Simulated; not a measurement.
Reactions of H₂Te (`[TeH2]`).

Isolated molecules relaxed with PBE0-D4/def2-TZVP; ΔE leaves out vibrations. CCSD(T)/CBS is the MP2 limit (def2-TZVPP, def2-QZVPP) plus CCSD(T) − MP2 in def2-TZVPP, frozen cores. This one scheme is used for every species, atoms too. No spin–orbit coupling; open shells (•) take unrestricted orbitals. Spin–orbit coupling would lower the free atoms: strongly for Te. Elements past krypton have def2 core potentials. For Te outer-core shells are correlated without core-valence functions, so the limit isn't a true one: a few kJ/mol of doubt a bond, and 10 to 20 or more in all where bonds break to atoms. Each species was taken in one conformer, which may not be the lowest.

(1) Order these by ΔE at CCSD(T)/CBS, lowest first. (Estimate.)
A. H₂Te + `[SiH3][SiH2]CS` → `[SiH3][SiH2]C[TeH]` + H₂S
B. H₂Te + `CB(N)[SiH2]C#N` → `CB(N)[TeH]` + `N#C[SiH3]`
C. H₂Te + `O[SiH2]O[Si](O)(O)O` → `O[Si](O)(O)[TeH]` + `O[SiH2]O`
D. H₂Te → 2 H• + Te•
E. H₂Te + `C=C(Cl)[SiH2][SiH3]` → `C=C(Cl)[TeH]` + `[SiH3][SiH3]`
F. H₂Te + `CC(O)=S` → `OC(=S)[TeH]` + CH₄
G. H₂Te + `BNCCN` → `BNC[TeH]` + CH₃NH₂

Largest T1 diagnostic: 0.017, for `CC(O)=S`.

## Answers

(1) B (-0.62 eV), A (-0.34 eV), G (+0.12 eV), F (+0.27 eV), E (+0.40 eV), C (+0.88 eV), D (+6.35 eV).

Wall-clock times of runs on species here: CCSD(T)/def2-TZVPP single point (19 runs), 0.3 s to 18 min each. They ran on 2 to 4 threads of various AMD EPYC, Arm Neoverse and Intel Xeon processors (where recorded), plus one NVIDIA H100 GPU for 2 of the runs. Some shared hosts and GPUs; development build.
